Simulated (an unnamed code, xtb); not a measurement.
System: BeO, net charge 0, singlet state. SMILES: [Be]=[O]

Atoms: Be1, O2. Bonds: Be1-O2.

Optimised bond lengths (Å) and angles (degrees) at several levels: GFN-FF with xtb; PBE/def2-TZVP with the unnamed code; r2SCAN/def2-TZVP with the unnamed code; B3LYP-D3(BJ)/def2-TZVP with the unnamed code; PBE0/def2-TZVP with the unnamed code; wB97X-V/def2-TZVP with the unnamed code; MP2/def2-TZVP with the unnamed code.

```tsv
coordinate	GFN-FF	PBE/def2-TZVP	r2SCAN/def2-TZVP	B3LYP-D3(BJ)/def2-TZVP	PBE0/def2-TZVP	wB97X-V/def2-TZVP	MP2/def2-TZVP
Be1-O2	1.428	1.346	1.335	1.327	1.324	1.325	1.358
```
